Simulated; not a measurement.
Consider the redistribution: `[OH][Zr]([OH])([OH])[Cl]` + `C[O][In]([OH])[O]C(C)C` → `CC(C)[O][Zr]([OH])([OH])[Cl]` + `C[O][In]([OH])[OH]`.

Calculated with an electronic-structure code (gas phase, PBE0-D4/def2-TZVP geometries, no zero-point term in ΔE). CCSD(T)/CBS adds triple-zeta CCSD(T) − MP2 to the extrapolated MP2 energy (def2 sets, frozen cores). Functionals use def2-TZVPP. B3LYP here is the variant with VWN-RPA as its local correlation; programs differ in this. Elements past krypton have def2 core potentials. For In, Zr outer-core shells are correlated without core-valence functions, which leaves a few kJ/mol of doubt a bond. Each species was taken in one conformer, which may not be the lowest.

```json
{"level": "B3LYP-D4", "ΔE (kcal/mol)": "-3.2"}
{"level": "PBE0", "ΔE (kcal/mol)": "-3.4"}
{"level": "HF/def2-TZVPP", "ΔE (kcal/mol)": "-4.9"}
{"level": "MP2/def2-TZVPP", "ΔE (kcal/mol)": "-3.7"}
{"level": "CCSD(T)/def2-TZVPP", "ΔE (kcal/mol)": "-3.3"}
{"level": "MP2/def2-QZVPP", "ΔE (kcal/mol)": "-3.2"}
{"level": "HF/CBS(def2)", "ΔE (kcal/mol)": "-4.9"}
{"level": "MP2/CBS(def2)", "ΔE (kcal/mol)": "-2.9"}
```

Question: What does CCSD(T)/CBS give? (An estimate is asked.)

Answer: the program gave: -2.6 kcal/mol. The listed levels differ from it by -0.6, -0.8, -2.3, -1.1, -0.7, -0.6, -2.3, -0.3 kcal/mol.

Largest T1 diagnostic among the species: 0.017.

In def2-TZVPP, CCSD(T) changes the Hartree–Fock value by +1.5 kcal/mol (the triples alone add +0.2 kcal/mol) and MP2 changes it by +1.2 kcal/mol. The D4 term adds +0.9 kcal/mol with B3LYP and +0.4 kcal/mol with PBE0; it sums over pairs of atoms, weighted by their polarisabilities, and B3LYP, whose exchange is more repulsive, gets the larger term.

CCSD(T)/CBS has its own doubt, a few kJ/mol and more with outer-core shells, so smaller differences from it don't rank the levels.

Wall-clock times of runs on species here (8 to 19 atoms): PBE0-D4/def2-TZVPP single point (4 runs), 4 to 23 s each on 2 to 4 threads, plus one NVIDIA H100 GPU for 2 of the runs; PBE0-D4/def2-TZVP vibrational analysis, 2.9 min on 4 threads. They ran on AMD EPYC 7R13 or Arm Neoverse N1 (where recorded). Some hosts and some GPUs were shared with other jobs. The program was a development build.
